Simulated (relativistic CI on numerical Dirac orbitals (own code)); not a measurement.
**Calculated levels, At LXXXIV**

Method of calculation: Dirac-Coulomb-Breit CI, separate exchange-only KLI orbitals for each configuration, a model potential for QED, unscaled Slater integrals (own radial code, finite nucleus).

CI space: 1s2, 1s 2s, 1s 2p, 1s 3s, 1s 3p, 1s 3d, 1s 4s, 1s 4p, 1s 4d, 1s 4f, 1s 5s, 1s 5p, 1s 5d, 1s 5f, 1s 5g, 1s 6s, 1s 6p, 1s 6d, 2s2. Levels of other configurations are missing.

```csv
No.,Configuration,Term,J,E (eV),%,Next component (%),Lifetime (s)
1,1s2,1S,0,0,100,,
2,1s 2s,3S,1,80169,100,,2.04e-14
3,1s 2p,3P°,1,80306,67,33 1P°,4.60e-17
4,1s 2s,1S,0,80378,100,,
5,1s 2p,3P°,0,80383,100,,
6,1s 2p,3P°,2,83296,100,,7.02e-15
7,1s 2p,1P°,1,83355,67,33 3P°,2.64e-17
8,1s 3s,3S,1,95967,100,,1.47e-15
9,1s 3p,3P°,1,96003,67,33 1P°,1.52e-16
10,1s 3p,3P°,0,96023,100,,6.64e-16
11,1s 3s,1S,0,96023,100,,1.55e-15
12,1s 3p,3P°,2,96894,100,,1.06e-15
13,1s 3d,3D,2,96904,60,40 1D,2.60e-16
14,1s 3d,3D,1,96910,100,,2.71e-16
15,1s 3p,1P°,1,96912,67,33 3P°,8.49e-17
16,1s 3d,3D,3,97143,100,,3.12e-16
17,1s 3d,1D,2,97147,60,40 3D,2.97e-16
18,1s 4s,3S,1,101348,100,,2.26e-15
19,1s 4p,3P°,1,101362,67,33 1P°,3.58e-16
20,1s 4p,3P°,0,101370,100,,1.16e-15
21,1s 4s,1S,0,101370,100,,2.33e-15
22,1s 4p,3P°,2,101734,100,,1.72e-15
23,1s 4d,3D,2,101738,60,40 1D,5.88e-16
24,1s 4d,3D,1,101741,100,,6.18e-16
25,1s 4p,1P°,1,101742,67,33 3P°,1.98e-16
26,1s 4d,3D,3,101840,100,,7.21e-16
27,1s 4f,3F°,3,101840,57,43 1F°,1.35e-15
28,1s 4f,3F°,2,101841,100,,1.35e-15
29,1s 4d,1D,2,101842,60,40 3D,6.73e-16
30,1s 4f,3F°,4,101889,100,,1.42e-15
31,1s 4f,1F°,3,101890,57,43 3F°,1.42e-15
32,1s 5s,3S,1,103781,100,,3.68e-15
33,1s 5p,3P°,1,103788,67,33 1P°,6.94e-16
34,1s 5p,3P°,0,103791,100,,2.00e-15
35,1s 5s,1S,0,103792,100,,3.74e-15
36,1s 5p,3P°,2,103976,100,,2.87e-15
37,1s 5d,3D,2,103978,60,40 1D,1.12e-15
38,1s 5d,3D,1,103980,100,,1.18e-15
39,1s 5p,1P°,1,103980,67,33 3P°,3.82e-16
40,1s 5d,3D,3,104030,100,,1.38e-15
41,1s 5f,3F°,3,104031,57,43 1F°,2.58e-15
42,1s 5f,3F°,2,104031,100,,2.58e-15
43,1s 5d,1D,2,104031,60,40 3D,1.28e-15
44,1s 5g,3G,4,104056,55,45 1G,4.54e-15
45,1s 5f,3F°,4,104056,100,,2.71e-15
46,1s 5g,3G,3,104056,100,,4.54e-15
47,1s 5f,1F°,3,104056,57,43 3F°,2.71e-15
48,1s 5g,3G,5,104070,100,,4.63e-15
49,1s 5g,1G,4,104071,55,45 3G,4.63e-15
50,1s 6s,3S,1,105079,100,,5.79e-15
51,1s 6p,3P°,1,105083,67,33 1P°,1.20e-15
52,1s 6p,3P°,0,105085,100,,3.22e-15
53,1s 6s,1S,0,105085,100,,5.84e-15
54,1s 6p,3P°,2,105191,100,,4.55e-15
55,1s 6d,3D,2,105192,60,40 1D,1.91e-15
56,1s 6d,3D,1,105193,100,,2.02e-15
57,1s 6p,1P°,1,105193,67,33 3P°,6.56e-16
58,1s 6d,3D,3,105222,100,,2.36e-15
59,1s 6d,1D,2,105223,60,40 3D,2.19e-15
```

Energies count from the lowest computed level; ° marks odd parity; lifetimes are radiative, by E1, M1, E2, M2 decay to levels of this space only; some are left blank where a channel outside the calculation adds to the decay or the decay crosses a small, uncertain gap.

The mean weight of the leading LS term, summed over parents, in these 59 levels is 85 %, and that of the leading jj configuration (from the same eigenvectors) 100 %, so jj coupling describes them better and the LS labels are nominal.

At this charge energies of transitions that change n are usually good to better than 1 %, and those within a shell (Δn = 0) to a few per cent.

LS names give the leading component of a level, which can be under half, so a name can repeat, a term be missing and a line seem to break the LS rules.

Time and hardware: a run of the calculation behind this took 1.4 s of wall time on one thread (processor not recorded).
